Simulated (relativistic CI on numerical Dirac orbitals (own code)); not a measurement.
**Judd-Ofelt analysis for Es3+**

These numbers are calculated, not measured: Dirac-Coulomb-Breit CI, separate exchange-only KLI orbitals for each configuration, model QED (radiative potential, 1s self-energy scaled to tabulated hydrogen-like ionisation energies), valence Slater integrals scaled by 0.8 (own radial code, finite nucleus).

Configuration 5f10 alone, in intermediate coupling. Take Ω₂ = 6.2, Ω₄ = 1.77, Ω₆ = 2.93 (10⁻²⁰ cm²) and refractive index n = 1.59 as given. A_ED = 64π⁴e²ν³ n(n² + 2)²/[27h(2J + 1)] Σ Ω_λ |U^λ|², in Gaussian units with ν in cm⁻¹, and A_MD is n³ times the free-ion magnetic-dipole rate; a dash marks a rate that is forbidden or under 2 % of the level's free-ion decay.

Emitting level 5F_4 at 17811 cm⁻¹ (radiative decay alone: multiphonon quenching in a host is left out, and the level can lie too high or too low):

| To | ν (cm⁻¹) | U² squared | U⁴ squared | U⁶ squared | Free-ion A(M1) (s⁻¹) |
| --- | --- | --- | --- | --- | --- |
| 5I_8 | 17811 | 0.0000 | 0.4749 | 0.4130 | - |
| 5I_7 | 7076 | 0.0000 | 0.0420 | 0.0005 | - |
| 3G_5 | 6904 | 0.6163 | 0.0040 | 0.4943 | 0.00171 |
| 3D_2 | 4652 | 0.1220 | 0.5368 | 0.1427 | - |
| 5I_6 | 4399 | 0.0452 | 0.0686 | 0.0146 | - |

(1) Give the rates, branching ratios and the radiative lifetime.

Results:

(1) The rates are:

```
  To  λ (nm)  A_ED (s⁻¹)  A_MD (s⁻¹)  β (%)
5I_8     561        3370           0   85.2
5I_7    1413        7.82           0    0.2
3G_5    1448         506     0.00689   12.8
3D_2    2150        62.3           0    1.6
5I_6    2273          11           0    0.3
```

τ_rad = 2.52e-04 s. Computed level positions enter as ν³, so measured ones would change the rates. For the strongest line (561 nm) and an assumed effective width Δλ = 9.5 nm (300 cm⁻¹), the Füchtbauer-Ladenburg formula σ = λ⁴A/(8πcn²Δλ) gives a peak emission cross-section of 1.9 × 10⁻²⁰ cm². The line to 3G_5 has a large U² element and is therefore hypersensitive to the surroundings through Ω₂.

Timing: the calculation behind this took 0.2 s of wall time on one thread (processor not recorded).
